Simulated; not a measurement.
Q: The table gives one normalised radial function P(r) = r R(r) (large component) of Th4+ in [Rn] (r in bohr). Method: Dirac Kohn-Sham, BLYP, spin-unpolarised, spherical densities, finite nucleus; Fermi nuclear charge, rms radius 5.7848 fm; computed with a radial shooting solver on a logarithmic mesh with Libxc functionals.

r,P
0.001343,0.0746
0.002086,0.0954
0.003265,0.1159
0.005069,0.1273
0.007871,0.1154
0.01222,0.0606
0.01898,-0.0464
0.02946,-0.1652
0.04575,-0.1692
0.0716,0.0592
0.1112,0.2708
0.1726,-0.0283
0.268,-0.3754
0.4162,0.2085
0.6462,0.4750
1.003,-0.5497
1.57,-0.9483
2.438,-0.3608
3.786,-0.0357
5.879,-0.0005

Which n and l does it have? It may be an empty orbital.

A: n = 6, l = 0: the number of nodes gives n - l - 1 = 5, the rise at small r points to l (this Dirac orbital starts outside the nucleus as r^gamma with gamma = sqrt((l + 1)^2 - (Z/c)^2) = 0.75; the j = 1/2 orbital of l + 1 starts with the same power, but with a smaller coefficient, and then steepens), and the extent must fit the shell. The curve is that of 6s1/2. 6s1/2: eigenvalue -77.793 eV, 5 radial nodes at r = 0.0160, 0.0656, 0.169, 0.373, 0.816 bohr, <r> = 1.52 bohr, 90 % of the charge inside 2.15 bohr.

The calculation behind this needed 0.19 s (wall time) on one thread (processor not recorded).
